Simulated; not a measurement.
Isoelectronic series with 41 electrons, all held in the configuration [Kr] 4d4 5s1, which need not be the ground one along the series. All-electron calculation, Dirac Kohn-Sham, LDA (Slater exchange, Perdew-Wang correlation), spin-unpolarised, spherical densities, finite nucleus; open shells fill j = l - 1/2 first; Fermi nuclear charge, rms radius of each element as measured or else 0.836 A^(1/3) + 0.57 fm. Program: a radial shooting solver on a logarithmic mesh with Libxc functionals. Total energies (hartree) and orbital eigenvalues (hartree) (* marks an orbital that is empty in some or all of the ions):

| ion | E (hartree) | 4d5/2* | 4d3/2 | 5s1/2 | 4p3/2 |
|---|---|---|---|---|---|
| Nb | -3816.00894 | -0.11297 | -0.11865 | -0.15319 | -1.24210 |
| In8+ | -5857.07840 | -5.51400 | -5.56058 | -3.87205 | -7.85005 |
| La16+ | -8392.4281 | -15.50625 | -15.64843 | -10.67982 | -19.06900 |
| Tb24+ | -11446.6979 | -29.65922 | -29.98463 | -20.40544 | -34.53073 |
| Ta32+ | -15054.2843 | -47.89350 | -48.53088 | -33.12084 | -54.21443 |
| Tl40+ | -19261.7833 | -70.18880 | -71.31703 | -48.98080 | -78.16076 |
| Ac48+ | -24132.0926 | -96.54655 | -98.40456 | -68.21452 | -106.4395 |
| Bk56+ | -29753.1035 | -126.9780 | -129.8756 | -91.14561 | -139.1401 |
| Db64+ | -36250.4260 | -161.4988 | -165.8286 | -118.2286 | -176.3674 |

4d5/2 drops below 5s1/2 between Nb and In8+. 4d3/2 drops below 5s1/2 between Nb and In8+.

Cost: 9 timed runs behind this needed 0.12 to 0.15 s of wall time each (median 0.13 s), on one thread (processor not recorded).
